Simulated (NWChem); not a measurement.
# GaNH₄OF₂; SMILES of its parts N.[OH][Ga]([F])[F]

```xyz
9

Ga     0.0148    -0.0584    -0.1891
F     -1.4690    -1.0404    -0.3067
F      1.5048    -1.0327    -0.0860
O      0.0669     1.5917    -0.9330
H      0.1991     1.5633    -1.8968
N     -0.1433     0.5825     1.7761
H      0.6511     0.2403     2.3337
H     -1.0167     0.2394     2.1986
H     -0.1447     1.6121     1.7920
```
Atoms are numbered in this order, from 1.

Computed with NWChem. The geometry was optimised at PBE-D3(BJ)/def2-SVP. Level r2SCAN/def2-SVP: energy and gradient on several grids; changes count from the extra-fine grid, which is no exact limit either.

```
grid     size of the energy change (μHa)  largest change of a gradient component (μHa/bohr)  time, medium = 1 (rough)
-------  -------------------------------  -------------------------------------------------  ------------------------
xcoarse                             6000                                               4000                   about 1
coarse                               100                                                600                   about 1
medium                               300                                                100                   about 1
fine                                  40                                               < 30                   about 1
xfine                               < 10                                               < 30                         2
```
